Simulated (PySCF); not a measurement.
## [Eu(MeCOO)]2+ relaxed at several levels

Computed with PySCF 2.14.0, def2-SVP on the ligands, density fitting, scalar-relativistic core potentials, no spin-orbit coupling, vacuum. Each row is relaxed at its own level from the same template. Distances are means of the shortest metal–ligand contacts, charges and spins Mulliken's; removal energies are rigid, with the ligand's formal charge and no counterpoise, so too large; for an anion taken off a cation in vacuum most of it is the attraction of opposite charges, and multiply charged cations can part far more cheaply with an electron moved from ligand to metal. lcecp potentials hold a fixed number of 4f electrons in the core, out of states, spins and gaps. Ligands: MeCOO acetate.

```tsv
level	basis on the metal	point group	M–MeCOO (Å)	charge on M (e)	removal of one MeCOO (eV)	strongest infrared band, degenerate modes summed (cm⁻¹)	unstable modes (below −25 cm⁻¹)
B3LYP	lcecp-1-SVP with ECP52	Cs	2.142	1.86	25.00	1502	0
```

Q: What does the calculation give for TPSS, lcecp-1-SVP with ECP52?

A: point group: Cs, M–MeCOO (Å): 2.146, charge on M (e): 1.83, removal of one MeCOO (eV): 25.16, unstable modes (below −25 cm⁻¹): not given.
```xyz
8

Eu    0.0173    0.0000   -0.5233
O     1.0907    0.0000    1.3345
O    -1.1029    0.0000    1.3132
C    -0.0156    0.0000    2.0561
C    -0.0268    0.0000    3.5200
H    -1.0537    0.0000    3.9117
H     0.5455   -0.8808    3.8808
H     0.5455    0.8808    3.8808
```

One start shape was tried for each, so a minimum needn't be the lowest isomer.

Time and hardware: 7 timed runs behind this (inputs of 8 atoms) took 0.1 s to 3.3 min of wall time each (median 34 s), on 2 threads of Arm Neoverse V1 or Arm Neoverse V2. The hosts were shared with other jobs.
